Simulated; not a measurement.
Someone proposes this structure and relaxes it. [BH3]+ (intended: bonds B1–H2, B1–H3, B1–H4), every atom displaced at random, sigma 0.20 A.

```xyz
4

B     -0.0328    -0.0939    -0.0186
H     -0.8617     0.1137    -0.6060
H      0.3241    -0.6521     0.9670
H      0.5704     0.6323    -0.3424
```
Charge +1, spin multiplicity 2.

**Question.** What does the optimisation end at, by PBE0-D3(BJ)/def2-TZVP, unrestricted as run?

**Answer.** After 10 energy evaluations the energy has fallen by 2.20 eV and the intended bonds are there. The end point (C2v): minimum.

Final geometry:
```xyz
4

B      0.0450    -0.1365     0.1845
H     -0.8096     0.1842    -0.7070
H      0.2708    -0.8221     1.1107
H      0.4938     0.7744    -0.5881
```

At the end point <S²> = 0.75. Bonds are judged by distance (1.2 times the sum of covalent radii, 1.32 for bridging hydrogen, 1.5 where pieces are held stiffly; atoms across a flat four-ring of two O, N, S or halogen bridges, and doubly bridged s-block atoms, are not joined).
